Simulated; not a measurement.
The numbers below are computed, except where a source is named.
All-electron atom: the radon ion Rn79+ in [He] 2s2 2p3.

Level of theory: Dirac Kohn-Sham, PBE, spin-unpolarised, spherical densities, point nucleus; open shells are shared between the two j in proportion to 2j + 1 (a radial shooting solver on a logarithmic mesh with Libxc functionals).

Energy parts (hartree):
| part | energy |
|---|---|
| total | -12992.7866 |
| kinetic | 16443.9403 |
| electron-nucleus | -29860.9405 |
| Hartree | 548.7901 |
| exchange-correlation | -124.5765 |

Orbitals (lengths in bohr, moments of r in powers of bohr; r(90%) holds 90 % of the orbital's charge):
orbital,occ.,eigenvalue (hartree),<r^2>,r(90%),<r>,<1/r>
1s1/2,2,-3962.034,0.0003132,0.0276,0.01499,109.7
2s1/2,2,-963.8225,0.004433,0.0954,0.06081,28.16
2p1/2,1,-948.1297,0.003058,0.0827,0.04940,27.99
2p3/2,2,-839.6190,0.004109,0.0941,0.05825,21.75
3s1/2,0,-405.1971,0.02423,0.212,0.1453,11.50
3p1/2,0,-400.0145,0.02118,0.202,0.1346,11.43
3p3/2,0,-368.8646,0.02521,0.219,0.1475,9.634

The highest occupied level is 2p3/2 at -22847 eV. Summed over all electrons, <r^2> = 0.02077 bohr^2, which gives a Langevin (diamagnetic) susceptibility term of -0.0165 x 10^-6 cm^3/mol. The density falls to 0.001 e/bohr^3 at r = 0.26 bohr.

Cost: the calculation behind this needed 0.06 s (wall time) on one thread (processor not recorded).
